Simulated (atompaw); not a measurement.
**rhodium (Rh) PAW (atompaw): all-electron and pseudo phase curves**

| Quantity | Value |
| --- | --- |
| Element | rhodium |
| Generator | atompaw 4.2.0.5 |
| Type | PAW |
| Functional | LDA (PW92) |
| Relativity | scalar-relativistic |
| Frozen core | [Ar] 3d10 |
| Valence charge | 17 |
| Reference configuration | 4s2 4p6 4d8 5s0 5p0 (charge +1) |
| Partial waves | 4s (bound): rc 1.25 bohr; 5s (bound, empty): rc 1.50 bohr; 4p (bound): rc 1.50 bohr; 5p (bound, empty): rc 1.50 bohr; 4d (bound): rc 1.30 bohr; 4d channel at 0.6 Ry: rc 1.30 bohr |
| Local potential | bessel scheme, radius 1.15 bohr |
| Core correction | smooth core density matched at 0.85 bohr |
| Augmentation charge | besselshape compensation charge, radius 1.45 bohr; PAW radius 1.50 bohr; waves and projectors: custom polynom2 7 10 vanderbiltortho |

The phase is arctan(r·u′/u) with u = r·R(r), unwrapped; energies in Ry, scanned from -9 to 5 Ry. A pole is an energy at which the radial function vanishes at the test radius. The pseudo phase is shifted by a multiple of π to meet the all-electron one at the reference energy, and phase errors are pseudo minus all-electron; the curves can meet again beyond the range given. Levels narrower than the energy grid can be missing from the lists of poles.

For each channel, where are the poles, and over which energies does the pseudopotential scatter like the atom?

| channel | radius (bohr) | reference energy (Ry) | poles, all-electron | poles, pseudo | unbroken range about the reference energy with phases within 0.05 rad | phase error 1 Ry above the reference energy (rad) |
| --- | --- | --- | --- | --- | --- | --- |
| s | 1.51 | -0.82 | -5.21 | -5.21 | below 3.5 | -0.000 |
| p | 1.51 | -0.47 | -2.26 | -2.26 | the whole range | +0.000 |
| d | 1.51 | -1.02 | 2.44 | 2.44 | the whole range | +0.000 |

Phases in the s channel:

| E (Ry) | all-electron | pseudo |
| --- | --- | --- |
| -9.00 | 1.060 | 1.057 |
| -8.52 | 0.922 | 0.918 |
| -8.04 | 0.632 | 0.626 |
| -7.56 | -0.051 | -0.056 |
| -7.08 | -0.867 | -0.868 |
| -6.60 | -1.249 | -1.249 |
| -6.12 | -1.421 | -1.421 |
| -5.64 | -1.515 | -1.516 |
| -5.16 | -1.576 | -1.576 |
| -4.68 | -1.619 | -1.619 |
| -4.20 | -1.653 | -1.653 |
| -3.72 | -1.680 | -1.681 |
| -3.24 | -1.705 | -1.705 |
| -2.76 | -1.727 | -1.727 |
| -2.28 | -1.748 | -1.748 |
| -1.80 | -1.769 | -1.769 |
| -1.32 | -1.790 | -1.790 |
| -0.84 | -1.813 | -1.813 |
| -0.36 | -1.837 | -1.837 |
| 0.12 | -1.863 | -1.863 |
| 0.60 | -1.893 | -1.894 |
| 1.08 | -1.927 | -1.929 |
| 1.56 | -1.968 | -1.972 |
| 2.04 | -2.017 | -2.024 |
| 2.52 | -2.078 | -2.092 |
| 3.00 | -2.157 | -2.183 |
| 3.48 | -2.261 | -2.311 |
| 3.96 | -2.402 | -2.498 |
| 4.44 | -2.597 | -2.773 |
| 4.92 | -2.859 | -3.150 |

Run time: the atompaw run behind this took 10 s on one thread (processor not recorded).
